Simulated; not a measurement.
The numbers below are computed, except where a source is named.
All-electron atom: Th80+ in [Ne]. Level of theory: scalar-relativistic Kohn-Sham, PBE, spin-polarised, spherical densities, point nucleus (a radial shooting solver on a logarithmic mesh with Libxc functionals).

Radial electron density D(r) = 4 pi r^2 rho(r):

r (bohr),D(r) (e/bohr)
0.0008493,15.44
0.0009499,17.94
0.001054,20.59
0.00117,23.58
0.001298,26.94
0.001452,31.00
0.001611,35.22
0.001787,39.88
0.001999,45.41
0.002218,51.03
0.002461,57.09
0.002753,64.06
0.003055,70.91
0.003389,78.01
0.003761,85.26
0.004207,93.06
0.004668,100.1
0.005179,106.7
0.005793,113.1
0.006428,118.1
0.007132,121.8
0.007978,124.3
0.008852,125.0
0.009822,124.1
0.0109,121.7
0.01219,117.7
0.01353,113.1
0.01501,108.4
0.01679,103.9
0.01863,101.3
0.02067,100.8
0.02312,103.2
0.02565,108.3
0.02846,115.7
0.03158,124.4
0.03533,133.5
0.0392,139.8
0.04349,142.1
0.04865,138.7
0.05398,129.4
0.0599,114.7
0.067,94.33
0.07434,73.60
0.08249,53.48
0.09153,35.92
0.1024,21.24
0.1136,11.81
0.126,5.903
0.141,2.453
0.1564,0.9482
0.1736,0.3172
0.1942,0.08152
0.2154,0.01920
0.239,0.003713
0.2652,0.0005774

D(r) has 2 maxima, at r = 0.00878, 0.0435 bohr, and minima at 0.0200 bohr, inside which lie 1.98 electrons.

The run behind this took 0.11 s on one thread (processor not recorded).
